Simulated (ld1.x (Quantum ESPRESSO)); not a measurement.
**Cutoff test, astatine (At), ultrasoft**

ld1.x (Quantum ESPRESSO) 7.5 input, shortened:

```
&input
   title='At', zed=85., rel=1, dft='PBESOL', iswitch=3,
   config='[Xe] 4f14 5d10 5f-2 6s2 6p5'
 /
 &inputp
   pseudotype=3, tm=.true., lloc=3,
   nlcc=.false.,
   which_augfun='PSQ', rmatch_augfun_nc=.true.
 /
7
6S  1  0   2.00   0.00  1.70  1.80  0.0
6S  1  0   0.00  -0.70  1.70  1.80  0.0
6P  2  1   5.00   0.00  1.45  1.95  0.0
6P  2  1   0.00  -0.15  1.45  1.95  0.0
5D  3  2  10.00   0.00  1.55  1.90  0.0
5D  3  2   0.00  -2.57  1.55  1.90  0.0
5F  4  3  -2.00  -0.20  1.95  1.95  0.0
 &test
   configts(1)='5d10 6s2 6p5'
 /
```

The pseudo-atom Hamiltonian at the reference potential is diagonalised in spherical Bessel functions j_l(qr) that vanish at 20 bohr, with q² up to the cutoff. All-electron valence levels (Ry): 6s -1.4284, 6p -0.4919, 5d -2.9104.

How do the lowest levels (Ry) of each channel move with the cutoff, and are there ghosts?

```
cutoff (Ry)     s #1     s #2     s #3     p #1     p #2    p #3     d #1    d #2    f #1    f #2  Σ f·Δε (mRy)
          8  -1.4177  -0.0458   0.0630  -0.4894   0.0278  0.1204  -1.4175  0.0645  0.1143  0.2389       14977.5
         12  -1.4280  -0.0461   0.0629  -0.4918   0.0278  0.1203  -2.3249  0.0625  0.1143  0.2388        5870.8
         21  -2.6654  -1.4293  -0.0461  -1.3573  -0.4928  0.0277  -2.8663  0.0606  0.1142  0.2387         449.0
         30  -4.1558  -1.4301  -0.0461  -2.8256  -0.4934  0.0277  -2.9085  0.0601  0.1142  0.2387          22.9
         40  -4.7258  -1.4302  -0.0461  -3.1293  -0.4934  0.0277  -2.9100  0.0598  0.1142  0.2386           7.6
         50  -4.7838  -1.4302  -0.0461  -3.1835  -0.4934  0.0277  -2.9106  0.0598  0.1142  0.2386           1.5
         70  -4.7861  -1.4303  -0.0461  -3.1880  -0.4934  0.0277  -2.9107  0.0598  0.1142  0.2386           0.6
         90  -4.7875  -1.4303  -0.0461  -3.1886  -0.4934  0.0277  -2.9107  0.0597  0.1142  0.2386           0.2
        400  -4.7878  -1.4303  -0.0461  -3.1890  -0.4934  0.0277  -2.9107  0.0597  0.1142  0.2386           0.0
```

Result: ghost states, extra bound levels that the all-electron valence spectrum of the same l lacks: s at -65.1 eV, p at -43.4 eV (a true bound ghost makes a file unfit for plane-wave use); 10 mRy is reached at 35 Ry and 1 mRy at 70 Ry.

Cost: the calculation behind this took 2.8 s (wall time) on one thread (processor not recorded).
